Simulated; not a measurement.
Species: U+. Configuration: [Rn] 5f3 7s2 (the NIST ground configuration). All-electron calculation, Dirac Kohn-Sham, OLYP, spin-unpolarised, spherical densities, finite nucleus; open shells fill j = l - 1/2 first; Fermi nuclear charge, rms radius 5.8571 fm. Program: a radial shooting solver on a logarithmic mesh with Libxc functionals.

Unscreened Slater integrals over Kohn-Sham orbitals (cm^-1). Large and small components are both included. Empty in this configuration: 5f7/2.

F0(7s1/2,7s1/2): 52972
F0(7s1/2,5f5/2): 66295
G3(7s1/2,5f5/2): 4891.7
F0(7s1/2,6p3/2): 64317
G1(7s1/2,6p3/2): 7561.1
F0(7s1/2,6p1/2): 65378
G1(7s1/2,6p1/2): 4604.5
F0(7s1/2,5f7/2): 66088
G3(7s1/2,5f7/2): 5210.3
F0(5f5/2,5f5/2): 140610
F2(5f5/2,5f5/2): 68710
F4(5f5/2,5f5/2): 44348
F0(5f5/2,6p3/2): 116930
F2(5f5/2,6p3/2): 53069
G2(5f5/2,6p3/2): 37179
G4(5f5/2,6p3/2): 27087
F0(5f5/2,6p1/2): 127500
G2(5f5/2,6p1/2): 47550
F0(5f5/2,5f7/2): 138640
F2(5f5/2,5f7/2): 67625
F4(5f5/2,5f7/2): 43606
G2(5f5/2,5f7/2): 67556
G4(5f5/2,5f7/2): 43571
G6(5f5/2,5f7/2): 31779
F0(6p3/2,6p3/2): 105750
F2(6p3/2,6p3/2): 57868
F0(6p3/2,6p1/2): 112130
G2(6p3/2,6p1/2): 57977
F0(6p3/2,5f7/2): 115880
F2(6p3/2,5f7/2): 53211
G2(6p3/2,5f7/2): 38172
G4(6p3/2,5f7/2): 27665
F0(6p1/2,6p1/2): 120380
F0(6p1/2,5f7/2): 126140
G4(6p1/2,5f7/2): 34324
F0(5f7/2,5f7/2): 136740
F2(5f7/2,5f7/2): 66624
F4(5f7/2,5f7/2): 42931
F6(5f7/2,5f7/2): 31300

Timing: the calculation behind this took 0.26 s of wall time on one thread (processor not recorded).
